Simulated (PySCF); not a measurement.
This PySCF input asks for the NMR shieldings of `[F][Cr]([F])([F])([F])=[Se]`, CrF4Se; the geometry comes from PBE0-D3(BJ)/def2-SVP.

```python
import basis_set_exchange as bse
import numpy as np
from pyscf import gto, dft
from pyscf.prop import nmr

atoms = """
Cr    0.010248   -0.015599   -0.072036
Se    0.001748   -0.023256    1.998400
F     1.670149   -0.021183   -0.490205
F     0.019602    1.642963   -0.494168
F    -1.645809   -0.007845   -0.505541
F     0.007191   -1.671091   -0.505731
"""
names = {"Cr": "pcSseg-2", "Se": "pcSseg-1", "F": "pcSseg-1"}
basis = {el: gto.basis.parse(bse.get_basis(n, elements=[el], fmt="nwchem")) for el, n in names.items()}
mol = gto.M(atom=atoms, basis=basis, charge=0, verbose=0)
mf = dft.RKS(mol, xc="B3LYP")
mf.grids.level = 2
mf.grids.alignment = dft.numint.BLKSIZE   # the property module wants whole blocks of grid points
mf.conv_tol = 1e-9
mf.kernel()

calc = nmr.RKS(mf)   # GIAO
C = mf.mo_coeff
Co = C[:, mf.mo_occ > 0]
resp = mf.gen_response(singlet=True, hermi=2)
def vind(x):   # induced exchange potential for any number of trial vectors
    d = np.einsum("pi,xij,qj->xpq", C, 2 * x.reshape(-1, C.shape[1], Co.shape[1]), Co, optimize=True)
    return np.einsum("xpq,pi,qj->xij", resp(d - d.transpose(0, 2, 1)), C, Co, optimize=True).ravel()
mo1, _ = nmr.rhf.solve_mo1(calc, with_cphf=vind)
sigma = calc.kernel(mo1)
for i, s in enumerate(sigma):   # ppm
    print("%2d %-2s %9.2f" % (i, mol.atom_pure_symbol(i), np.trace(s) / 3))
```

Task: What are the results?

Result: 
```
 0 Cr  -5226.33
 1 Se  -4650.98
 2 F    -326.41
 3 F    -326.11
 4 F    -326.61
 5 F    -325.99
```

These numbers come from an equivalent density-fitted implementation of the same equations, which agrees with the script to about 0.01 ppm for H and up to a few tenths of a ppm for heavy atoms, so last digits may differ.

Task: Turn these shieldings into chemical shifts. Referencing at the same level of theory: CrO4 2- for ⁵³Cr (σref -2841.46); ⁷⁷Se (σref 1680.17) against Me2Se; ¹⁹F (σref 171.94) against CFCl3.

Result: Averaging equivalent atoms: Cr 0: 2385; Se 1: 6331; F 2/3/4/5: 498.2 ppm. Unscaled 19F shifts against computed CFCl3 carry errors that often reach 10 to 50 ppm.

Relativistic effects, spin–orbit coupling among them, are left out; they matter for Se and for the light atoms bonded to it.

Size and cost of the density-fitted run: 182 basis functions, 45 s wall time on 1 thread of an AMD EPYC, shared host; peak memory 1.1 GiB.
